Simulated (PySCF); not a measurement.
Molecule: SMILES C=C1C=CC=C1C(=O)O, C₇H₆O₂.

Bonds (- single, = double, # triple, : aromatic): C1=C2, C2-C3, C3=C4, C4-C5, C5=C6, C6-C7, C7=O8, C7-O9, C6-C2. C1 carries H10, H11; C3 carries H12; C4 carries H13; C5 carries H14; O9 carries H15. H10 is cis to C3; H11 is trans to C3.

Frames of a GFN2-xTB Langevin trajectory at 600 K; GIAO PBE0/pcSseg-1 shieldings in PySCF, gas phase, non-relativistic; equivalent atoms averaged within each frame.

Scale: ¹³C (186.93 ppm) and ¹H (31.72 ppm) against TMS; ¹⁷O (336.08 ppm) against H2O (reference shieldings calculated alike). The references are static minima.

Question: How do the shifts (ppm) fluctuate along the trajectory?

Answer: 
```csv
time (fs),C7,C5,C2,C1,C3,C6,C4,O8,O9,H14
optimised geometry,168.1,157.7,154.4,142.5,139.5,128.6,137.5,416.8,200.8,8.06
250,166.1,158.6,156.9,148.9,143.7,137.6,135.7,436.9,211.0,8.17
425,164.0,167.9,160.5,147.4,128.1,135.0,137.0,455.1,208.2,7.39
625,178.9,157.7,153.5,138.3,155.4,120.7,144.6,461.8,230.0,8.40
800,178.8,154.0,152.6,143.4,137.0,143.7,131.6,480.4,221.2,7.93
1000,171.2,152.8,160.8,123.1,123.8,143.4,140.5,486.5,198.0,7.91
mean of frames,171.8,158.2,156.8,140.2,137.6,136.1,137.9,464.1,213.7,7.96
standard deviation,6.9,5.9,3.8,10.4,12.6,9.4,4.9,20.0,12.3,0.37
```

5 frames give an uncertainty of the mean of about the standard deviation over 2.2 at best, since frames this close in time may not be independent; classical motion lacks zero-point vibration, and the reference would need the same averaging.

Time and hardware: 6 timed runs behind this (PBE0/pcSseg-1 NMR shielding; inputs of 15 atoms) took 26 to 48 s of wall time each (median 26 s), on one thread of Arm Neoverse V1 or Intel Xeon at 2.7 GHz. The hosts were shared with other jobs, which can slow a run.
